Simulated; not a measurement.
Reactions of CH₇FSSi₂, SMILES `FC([SiH3])[SiH2]S`.

Calculated with an electronic-structure code (gas phase, PBE0-D4/def2-TZVP geometries, no zero-point term in ΔE). CBS: MP2 limit from def2 TZ/QZ plus the TZ coupled-cluster correction, frozen cores. This one scheme is used for every species. DFT in def2-TZVPP. For Ge outer-core shells are correlated without core-valence functions, which leaves a few kJ/mol of doubt a bond. Scalar relativity is left out up to krypton. Each species was taken in one conformer, which may not be the lowest.

```tsv
reaction	PBE0-D4 (kJ/mol)
`FC([SiH3])[SiH2]S` + `[F][AlH][SH]` → `[F][AlH][S][SiH3]` + `FC[SiH2]S`	-73
`FC([SiH3])[SiH2]S` + `[OH][GeH3]` → `[OH][GeH2][SiH2]S` + `FC[SiH3]`	-30
`FC([SiH3])[SiH2]S` + `O=CO` → `O=COC(F)[SiH3]` + `[SiH3]S`	58
`FC([SiH3])[SiH2]S` + `S[SiH]1CO1` → `[SiH3]S[SiH]1CO1` + `FC[SiH2]S`	-75
```

Problem. Give the CCSD(T)/CBS values in the same order. (Estimate.)

Solution. The calculation gave: -72, -25, 56, -74 kJ/mol.

Largest T1 diagnostic: 0.016, for `O=CO`.

Wall-clock times of runs on species here: CCSD(T)/def2-TZVPP single point (12 runs), 2.5 s to 5.2 min each. They ran on 2 to 4 threads of various AMD EPYC, Arm Neoverse and Intel Xeon processors (where recorded). Some shared hosts; development build.
